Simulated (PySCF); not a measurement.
## A survey of ¹⁵N NMR shifts

[PySCF 2.14.0 with density-fitted response routines: PBE0/pcSseg-1 with gauge-including orbitals; structure optimised with GFN2-xTB; non-relativistic Hamiltonian; a single conformation; isolated molecule; one averaged value for each set of equivalent atoms]

Shieldings were converted by a linear fit to measured shifts: ¹⁵N: δ = -148.07 − 0.921σ (rms 6.3 ppm, 71 shifts vs CH3NO2, solution or neat liquid). A few per cent of atoms miss by over 2 rms, more outside the fitted compound classes.

Q: Give the ¹⁵N shifts of `N#C/C=C(\C#N)C(F)F`, `CN[Si@@H]1C[SiH2]C[Si@@H](O)C1`, `N[SiH2][SiH2]O[C@H]1CCC[SiH2]1`, `O=CCCC([SiH3])([SiH3])N[SiH3]`, `[SiH3]S[SiH2]N([SiH3])[SiH3]`.

A: 
| compound | environment | δ (ppm) |
| --- | --- | --- |
| [N:1]#[C:2]/[CH:3]=[C:4](\[C:5]#[N:6])[CH:7]([F:8])[F:9] | N1: nitrile nitrogen | -68.4 |
| [N:1]#[C:2]/[CH:3]=[C:4](\[C:5]#[N:6])[CH:7]([F:8])[F:9] | N6: nitrile nitrogen | -72.9 |
| CN[Si@@H]1C[SiH2]C[Si@@H](O)C1 | nitrogen bonded to C, Si, H | -368.2 |
| N[SiH2][SiH2]O[C@H]1CCC[SiH2]1 | nitrogen bonded to Si, 2 H | -405.5 |
| O=CCCC([SiH3])([SiH3])N[SiH3] | nitrogen bonded to C, Si, H | -370.2 |
| [SiH3]S[SiH2]N([SiH3])[SiH3] | nitrogen bonded to 3 Si | -394.1 |

Q: Order these by ¹⁵N shift, lowest first.
A. CN(C)C(=O)[SiH2]C([SiH3])[SiH3]
B. CC[C@@H]1C[SiH2]N[Si@@H]1O[SiH3]
C. CC(C)(C=O)[SiH2][SiH2]N[SiH3]

A: C (-402.4 ppm, nitrogen bonded to 2 Si, H), B (-359.7 ppm, nitrogen bonded to 2 Si, H, in a 5-membered ring), A (-264.6 ppm, amide-type nitrogen).

Timing: 8 timed runs behind this (PBE0/pcSseg-1 NMR shielding; inputs of 11 to 24 atoms) took 22 s to 3.3 min of wall time each (median 1.9 min), on one thread of various Arm Neoverse and Intel Xeon processors (where recorded). Some hosts were shared, so the times are rough.
